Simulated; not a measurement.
The numbers below are computed, except where a source is named.
Question: Po XLIV, configuration [Kr] 4d5. Code: a radial shooting solver on a logarithmic mesh with Libxc functionals. Model: Dirac Kohn-Sham, relativistic LDA (MacDonald-Vosko exchange, VWN5 correlation), spin-unpolarised, spherical densities, finite nucleus; open shells fill j = l - 1/2 first; Fermi nuclear charge, rms radius 5.5628 fm. Some entries of the table are withheld. Estimate them.

orbital,occ.,eigenvalue (eV),<1/r> (bohr^-1),<r> (bohr)
1s1/2,2,-94343.52,104.6,0.01562
2s1/2,2,-18674.70,25.99,0.06495
2p1/2,2,-18047.45,25.95,0.05313
2p3/2,4,-15626.34,20.47,0.06224
3s1/2,2,-6004.092,9.628,0.1673
3p1/2,2,-5722.474,9.540,0.1577
3p3/2,4,-5165.655,8.108,0.1736
3d3/2,4,-4708.479,(1),0.1502
3d5/2,6,-4589.597,(2),0.1550
4s1/2,2,-2679.975,4.513,0.3416
4p1/2,2,-2555.982,4.436,0.3375
4p3/2,4,-2381.109,3.947,0.3620
4d3/2,4,-2183.855,3.826,(3)
4d5/2,1,-2147.113,3.720,(4)

Answer: 
(1) 3d3/2 <1/r> (bohr^-1): 7.998
(2) 3d5/2 <1/r> (bohr^-1): 7.683
(3) 4d3/2 <r> (bohr): 0.3499
(4) 4d5/2 <r> (bohr): 0.3567

The run behind this took 0.1 s on one thread (processor not recorded).
